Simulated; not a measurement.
A set of 12 reactions (substitution), with CCSD(T)/CBS values in kJ/mol:

```json
{"reaction": "`CCCCCC(C)(C)C` + H₂S → `CC(C)(C)CS` + `CCCC`", "ΔE": "2.8"}
{"reaction": "`CCCCCC(C)(C)C` + `N[SiH2][SiH3]` → `CN[SiH2][SiH3]` + `CCCCC(C)(C)C`", "ΔE": "38.4"}
{"reaction": "`[CH3][InH][SeH]` + `[NH2][InH2]` → `C[NH][InH2]` + `[SeH][InH2]`", "ΔE": "72.5"}
{"reaction": "`CCCCCC(C)(C)C` + `BO` → `BOCCC` + `CCC(C)(C)C`", "ΔE": "34.8"}
{"reaction": "`C[O][Mo]([F])([F])([F])([F])[O]C` + `[OH][GeH3]` → `C[O][GeH3]` + `C[O][Mo]([OH])([F])([F])([F])[F]`", "ΔE": "31.9"}
{"reaction": "`C[O][Mo]([F])([F])([F])([F])[O]C` + `C#CNCN` → `C#CN(C)CN` + `C[O][Mo]([OH])([F])([F])([F])[F]`", "ΔE": "-7.2"}
{"reaction": "`CCCCCC(C)(C)C` + `[SiH3]SS` → `CCSS[SiH3]` + `CCCC(C)(C)C`", "ΔE": "-14.4"}
{"reaction": "`C/C=C/[SiH2][SiH3]` + `[NH2][AlH][SiH2]S` → `CS[SiH2][AlH][NH2]` + `C=C[SiH2][SiH3]`", "ΔE": "27.4"}
{"reaction": "`C/C=C/[SiH2][SiH3]` + `[AlH2][SH]` → `C/C=C\\[S][AlH2]` + `[SiH3][SiH3]`", "ΔE": "48.2"}
{"reaction": "`C[O][Mo]([F])([F])([F])([F])[O]C` + `C[CH2][Ge][OH]` → `C[CH2][Ge][O]C` + `C[O][Mo]([OH])([F])([F])([F])[F]`", "ΔE": "28.5"}
{"reaction": "`[CH3][InH][SeH]` + `OCCO` → `COCCO` + `[SeH][InH2]`", "ΔE": "69.0"}
{"reaction": "`CCCCCC(C)(C)C` + `[OH][Ga]([F])[F]` → `C[O][Ga]([F])[F]` + `CCCCCC(C)C`", "ΔE": "68.0"}
```

Isolated molecules relaxed with PBE0-D4/def2-TZVP; ΔE leaves out vibrations. CBS: MP2 limit from def2 TZ/QZ plus the TZ coupled-cluster correction, frozen cores. This one scheme is used for every species. Double bonds are as drawn, so ΔE can hold a change between cis and trans. Functionals use def2-TZVPP. B3LYP here is the variant with VWN-RPA as its local correlation; programs differ in this. def2 core potentials past Kr. For Ga, Ge, In, Mo, Se outer-core shells are correlated without core-valence functions, which leaves a few kJ/mol of doubt a bond. Scalar relativity is left out up to krypton. Each species was taken in one conformer, which may not be the lowest.

Give the mean, mean absolute and largest difference (level minus CCSD(T)/CBS, kJ/mol) for: PBE-D4, r2SCAN-D4, PBE0-D4, B2PLYP, PBE0, B3LYP, HF/def2-TZVPP, MP2/def2-TZVPP, SCS-MP2/def2-TZVPP, CCSD(T)/def2-TZVPP, MP2/def2-QZVPP, HF/CBS(def2), MP2/CBS(def2), CCSD/CBS(def2). (Estimate.)

Computed: 
| level | mean | mean absolute | largest |
| --- | --- | --- | --- |
| PBE-D4 | -5.3 | 5.5 | -10.3 |
| r2SCAN-D4 | -4.0 | 4.5 | -8.1 |
| PBE0-D4 | -3.8 | 4.1 | -8.0 |
| B2PLYP | -2.8 | 5.8 | -12.8 |
| PBE0 | -5.0 | 6.1 | -12.8 |
| B3LYP | -5.4 | 9.7 | -24.2 |
| HF/def2-TZVPP | -5.4 | 13.3 | -29.2 |
| MP2/def2-TZVPP | 2.5 | 3.9 | 8.4 |
| SCS-MP2/def2-TZVPP | 0.0 | 1.5 | -2.8 |
| CCSD(T)/def2-TZVPP | 0.0 | 1.6 | -4.3 |
| MP2/def2-QZVPP | 2.4 | 4.5 | 8.6 |
| HF/CBS(def2) | -5.5 | 13.5 | -29.7 |
| MP2/CBS(def2) | 2.4 | 5.1 | 9.3 |
| CCSD/CBS(def2) | -0.2 | 1.9 | 5.8 |

The largest T1 diagnostic in the set is 0.024, for `C[O][Mo]([OH])([F])([F])([F])[F]` (customary mark 0.02).

CCSD(T)/CBS is a level of theory with its own doubt, and the functionals carry their triple-zeta basis error, so these figures describe this set and don't rank the functionals.

Wall times of runs on species here (3 to 29 atoms): PBE0-D4/def2-TZVPP single point (37 runs), 0.25 to 13 s each on 2 to 6 threads, plus one NVIDIA H100 GPU for 9 of the runs; PBE-D4/def2-TZVPP single point (37 runs), 0.2 to 12 s each on 2 to 6 threads, plus one NVIDIA H100 GPU for 9 of the runs; MP2/def2-QZVPP single point (29 runs), 3.5 to 70 s each on 2 to 6 threads, plus one NVIDIA H100 GPU for 11 of the runs; CCSD(T)/def2-QZVPP single point (8 runs), 8 to 59 s each on 2 to 4 threads, plus one NVIDIA H100 GPU for 4 of the runs; CCSD(T)/def2-TZVPP single point (37 runs), 0.3 s to 22 min each on 2 to 6 threads, plus one NVIDIA H100 GPU for 13 of the runs; PBE0-D4/def2-TZVP vibrational analysis (23 runs), 2.9 s to 9.5 min each on 2 to 4 threads, plus one NVIDIA H100 GPU for 3 of the runs. They ran on various AMD EPYC, Arm Neoverse and Intel Xeon processors (where recorded). Some hosts and some GPUs were shared, so the times are rough. The program was a development build.
